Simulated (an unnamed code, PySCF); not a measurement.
Here is a job for PySCF.
```python
from pyscf import gto, scf, dft

mol = gto.M(
    atom='''
Sb    0.00091529    0.04574701    0.00212934
H    -1.22925300   -1.14346040   -0.03197396
H     1.18257339   -1.18963699   -0.07662236
''',
    basis='def2-svpd',
    ecp={'Sb': 'def2-svpd'},
    charge=1,
    verbose=4,
)

mf = dft.RKS(mol)
mf.xc = 'bhandhlyp'
mf.grids.atom_grid = (99, 590)
mf.grids.prune = None
mf.kernel()
```

**Question.** Write the same job for the unnamed code.

**Answer.** Several could match; the one computed here: 
Unnamed-code input:
```yaml
crystal:
  periodic: [false, false, false]
  atoms:
    - {symbol: Sb, position_ang: [0.00091529, 0.04574701, 0.00212934]}
    - {symbol: H, position_ang: [-1.22925300, -1.14346040, -0.03197396]}
    - {symbol: H, position_ang: [1.18257339, -1.18963699, -0.07662236]}
basis:
  gaussian:
    orbitals: def2-SVPD
hamiltonian:
  xc: {name: BHLYP}
total_charge: 1
accuracy: high
```

Both were run: PySCF gave -241.024897 Eh and the unnamed code -241.024897 Eh, 0.000 mEh apart.
